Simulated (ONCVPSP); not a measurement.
**lawrencium: one change to an ONCV potential, before and after**

| Property | Result |
| --- | --- |
| Element | Lr |
| Generator | ONCVPSP 4.0.1 |
| Type | optimised norm-conserving Vanderbilt (ONCV) |
| Functional | PBEsol |
| Relativity | fully relativistic |
| Frozen core | [Xe] 4f14 5d10 |
| Valence charge | 25 |
| Reference configuration | 5f14 6s2 6p6 7s2 7p1 |
| Partial waves | 6s+7s: rc 1.90 bohr, ncon 5, nbas 8, qcut 7.2 1/bohr, 2 projectors; 6p+7p: rc 2.15 bohr, ncon 4, nbas 8, qcut 7 1/bohr, 2 projectors; d scattering state at 0.37 Ha: rc 1.65 bohr, ncon 5, nbas 9, qcut 5.1 1/bohr, 1 projector; 5f: rc 1.20 bohr, ncon 4, nbas 9, qcut 17.3 1/bohr, 2 projectors, debl 2.2 Ha |
| Local potential | polynomial inside 0.80 bohr (lpopt 3, dvloc0 0 Ha) |
| Core correction | Teter function, fcfact 5.5, rcfact 1.7 |

Open shells are filled in proportion to 2j + 1.

In the d channel the program set the typed energies aside and used 0.050 Ha (j = l + 1/2; the other j can differ).

All-electron outer shells of the reference configuration (PBEsol, scalar-relativistic, ld1.x):

```tsv
shell	level (eV)	outermost node (bohr)	outermost maximum (bohr)
5d	-160.53	0.36	0.64
6s	-73.79	0.62	1.07
6p	-32.43	0.72	1.32
5f	-14.34	0.35	0.76
7s	-6.61	1.40	2.83
7p	-1.90	1.84	4.27
```

Change: s: qcut 4.6.

Cutoffs: the cutoffs (Ha) at which the residual kinetic energy of the hardest occupied pseudo-wave falls to 1 and 0.1 mHa per electron; they do not see the model core or the augmentation charge, which bear on the density cutoff. Errors are all-electron minus pseudo energies relative to the spin-unpolarised reference configuration.

Question: Predict the effect on cutoff, ghosts and configuration errors.

Answer: The potential gets neither clearly harder nor softer (97 Ha and 111 Ha → 97 Ha and 111 Ha); both files keep a bound ghost (d, p, s); of the 3 tests that both files solve, the error grows in 1 and shrinks in 0 by more than 15 % and 0.3 meV (median size 0.2 → 0.2 meV).

```csv
quantity,base,changed
"cutoff, loose",97 Ha,97 Ha
"cutoff, tight",111 Ha,111 Ha
loose cutoff by channel,"s 20 Ha, p 15 Ha, f 97 Ha","s 39 Ha, p 15 Ha, f 97 Ha"
bound ghosts,"s, p3/2, d5/2, p1/2, d3/2","s, p3/2, d5/2, p1/2, d3/2"
GHOST(+) flags under 300 eV,none,none
tests with a reliable result,3 of 4,3 of 4
"error for 5f14 6s2 6p6 7s2 7p0, meV [ΔE 4.00 eV]",0.0,-0.1
"error for 5f14 6s2 6p6 7s1 7p0, meV [ΔE 18.85 eV]",-0.2,-0.2
"error for 5f14 6s2 6p6 7s1 7p2, meV [ΔE 4.71 eV]",-0.6,-0.9
s: phases at 1.93 bohr within 0.05 rad from the reference energy up to (Ha; the scan ends near 5),to the end of the scan,to the end of the scan
p3/2: phases at 2.18 bohr within 0.05 rad from the reference energy up to (Ha; the scan ends near 5),to the end of the scan,to the end of the scan
p1/2: phases at 2.18 bohr within 0.05 rad from the reference energy up to (Ha; the scan ends near 5),to the end of the scan,to the end of the scan
d5/2: phases at 1.68 bohr within 0.05 rad from the reference energy up to (Ha; the scan ends near 5),4.9,4.9
d3/2: phases at 1.68 bohr within 0.05 rad from the reference energy up to (Ha; the scan ends near 5),to the end of the scan,to the end of the scan
f7/2: phases at 1.22 bohr within 0.05 rad from the reference energy up to (Ha; the scan ends near 5),to the end of the scan,to the end of the scan
f5/2: phases at 1.22 bohr within 0.05 rad from the reference energy up to (Ha; the scan ends near 5),to the end of the scan,to the end of the scan
"rms error of d²Exc/dni dnj with the model core, mHa",1.66,1.79
```

 A true bound ghost makes a file unfit for plane-wave use even where its test errors are small: the radial tests pick states by their node count and pass the ghost by.

Run times: of two timed runs behind this, the shorter took 9.9 s of wall time and the longer 10 s, on one thread (processor not recorded).
